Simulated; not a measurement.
`C=NB(F)F` + H₂ → `C=NBF` + H–F at 500 K and 1 bar (hydrogenolysis of a B–F bond).

Computed with an electronic-structure code on PBE0-D4/def2-TZVP structures; ΔE is electronic, products minus reactants. CBS: MP2 limit from def2 TZ/QZ plus the TZ coupled-cluster correction, frozen cores. This one scheme is used for every species. One conformer a species, not always the lowest.

```json
{"species": "`C=NB(F)F`", "CCSD(T)/CBS energy (Eh)": "-318.45710", "H − E (kJ/mol)": "140.6", "S (J/(mol·K))": "349.2"}
{"species": "H₂", "CCSD(T)/CBS energy (Eh)": "-1.17544", "H − E (kJ/mol)": "41.0", "S (J/(mol·K))": "145.5"}
{"species": "`C=NBF`", "CCSD(T)/CBS energy (Eh)": "-219.19469", "H − E (kJ/mol)": "151.8", "S (J/(mol·K))": "332.2"}
{"species": "H–F", "CCSD(T)/CBS energy (Eh)": "-100.39570", "H − E (kJ/mol)": "39.4", "S (J/(mol·K))": "188.7"}
```

H − E and S are ideal-gas, rigid-rotor, harmonic terms from PBE0-D4/def2-TZVP, for one conformer and one mirror image of each species. For small species the MP2-based limit differs from directly extrapolated CCSD(T) by up to some mEh (0.8 for H₂); such offsets cancel only in part. 1 Eh = 2625.50 kJ/mol, R = 8.31446 J/(mol·K).

Question: By hand: ΔE, ΔH, ΔS and ΔG.

Answer: ΔE = (-219.19469) + (-100.39570) − (-318.45710) − (-1.17544) = 0.04215 Eh = 110.7 kJ/mol. Δ(H − E) = 151.8 + 39.4 − 140.6 − 41.0 = 9.6, so ΔH = 120.3 kJ/mol. ΔS = 332.2 + 188.7 − 349.2 − 145.5 = 26.2 J/(mol·K). ΔG = 120.3 − 500 × (26.2)/1000 = 107.2 kJ/mol.

Question: By hand: the equilibrium constant, and the temperature at which ΔG would vanish if ΔH and ΔS stayed fixed.

Answer: log₁₀ K = −ΔG/(RT ln 10) = -11.2. ΔG = 0 at ΔH/ΔS = 4592 K, far beyond where these terms or the molecules hold.

ΔH outweighs TΔS. A doubt of 5 kJ/mol in ΔE shifts log₁₀ K by 0.5 here. Other conformers and mirror images would add mixing entropy, several J/(mol·K) or more a flexible species. These are equilibria of isolated gas molecules and say nothing of rates. Largest T1 diagnostic: 0.014 (customary marks: 0.02 for closed shells, 0.045 for open ones).

Wall times of runs on species here (2 to 7 atoms): PBE0-D4/def2-TZVP relaxation (4 runs), 0.15 to 33 s each; PBE0-D4/def2-TZVP vibrational analysis (4 runs), 0.15 to 74 s each. They ran on 2 threads of Arm Neoverse V1 or Arm Neoverse V2 (where recorded). Some hosts were shared, and the program was a development build.
